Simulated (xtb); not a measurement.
CBrF2, charge +1, singlet, geometry from GFN2-xTB (a state made from the parent by changing its charge); GFN2-xTB run with xtb.

xtb was given this input:
```
$ xtb mol.xyz --gfn 2 --chrg 1 --grad --json

# file mol.xyz
4

F     -1.55699791    -1.01206517     0.07374414
C     -0.85015423     0.02709998     0.00640006
F     -1.49079797     1.10534875    -0.09839782
Br     0.92945966    -0.02863292     0.00524237
```

**Question.** Predict the main parts of the log of this xtb run.

**Answer.** 
```
   ID    Z sym.   atoms
    1    9 F      1, 3
    2    6 C      2
    3   35 Br     4

           -------------------------------------------------
          |                Calculation Setup                |
           -------------------------------------------------

           -------------------------------------------------
          |                 G F N 2 - x T B                 |
           -------------------------------------------------

          ...................................................
          :                      SETUP                      :
          :.................................................:
          :  # basis functions                  22          :
          :  # atomic orbitals                  21          :
          :  # shells                            9          :
          :  # electrons                        24          :
          :  max. iterations                   250          :
          :  Hamiltonian                  GFN2-xTB          :
          :  restarted?                      false          :
          :  GBSA solvation                  false          :
          :  PC potential                    false          :
          :  electronic temp.          300.0000000     K    :
          :  accuracy                    1.0000000          :
          :  -> integral cutoff          0.2500000E+02      :
          :  -> integral neglect         0.1000000E-07      :
          :  -> SCF convergence          0.1000000E-05 Eh   :
          :  -> wf. convergence          0.1000000E-03 e    :
          :  Broyden damping             0.4000000          :
          :  net charge                          1          :
          :  unpaired electrons                  0          :
          ...................................................

 iter      E             dE          RMSdq      gap      omega  full diag
   1    -14.9999766 -0.150000E+02  0.817E+00    5.50       0.0  T
   2    -15.0719796 -0.720030E-01  0.796E+00    2.10       1.0  T
   3    -15.1410094 -0.690298E-01  0.342E+00    2.97       1.0  T
   4    -15.1377527  0.325668E-02  0.206E+00    2.40       1.0  T
   5    -15.1412888 -0.353609E-02  0.960E-01    2.53       1.0  T
   6    -15.1422512 -0.962408E-03  0.185E-01    2.69       1.0  T
   7    -15.1422898 -0.386383E-04  0.361E-02    2.66       1.4  T
   8    -15.1422900 -0.141598E-06  0.179E-02    2.67       2.8  T
   9    -15.1422898  0.204400E-06  0.196E-02    2.66       2.5  T
[...]
         :: total energy             -15.083619733996 Eh    ::
[...]
        19                         -0.0681557              -1.8546
        20                          0.0571003               1.5538
        21                          0.3595662               9.7843
      -------------------------------------------------------------
                  HL-Gap            0.0978947 Eh            2.6638 eV
             Fermi-level           -0.7076017 Eh          -19.2548 eV

     #   Z          covCN         q      C6AA      α(0)
     1   9 F        0.864     0.070     8.784     3.502
     2   6 C        2.491     0.463    19.439     7.200
     3   9 F        0.864     0.070     8.784     3.502
     4  35 Br       1.070     0.397   174.455    21.296

 Mol. C6AA /au·bohr⁶  :        545.278772
 Mol. C8AA /au·bohr⁸  :      23209.597383
 Mol. α(0) /au        :         35.499912

Wiberg/Mayer (AO) data.
largest (>0.10) Wiberg bond orders for each atom

 ---------------------------------------------------------------------------
     #   Z sym  total        # sym  WBO       # sym  WBO       # sym  WBO
 ---------------------------------------------------------------------------
     1   9 F    1.510 --     2 C    1.242     4 Br   0.157     3 F    0.110
     2   6 C    3.896 --     4 Br   1.412     3 F    1.242     1 F    1.242
     3   9 F    1.510 --     2 C    1.242     4 Br   0.157     1 F    0.110
     4  35 Br   1.727 --     2 C    1.412     3 F    0.157     1 F    0.157
 ---------------------------------------------------------------------------

Topologies differ in total number of bonds
Writing topology from bond orders to xtbtopo.mol

molecular dipole:
                 x           y           z       tot (Debye)
 q only:       -0.450       0.015       0.006
   full:       -0.552       0.019       0.016       1.405
molecular quadrupole (traceless):
                xx          xy          yy          xz          yz          zz
 q only:        3.299      -0.141      -1.228       0.009      -0.069      -2.070
  q+dip:        2.163      -0.129      -1.862      -0.031       0.129      -0.301
   full:        2.440      -0.164      -2.664      -0.044       0.238       0.224

           -------------------------------------------------
          | TOTAL ENERGY              -15.083619733996 Eh   |
          | GRADIENT NORM               0.003043829231 Eh/α |
          | HOMO-LUMO GAP               2.663849436468 eV   |
           -------------------------------------------------

normal termination of xtb
```
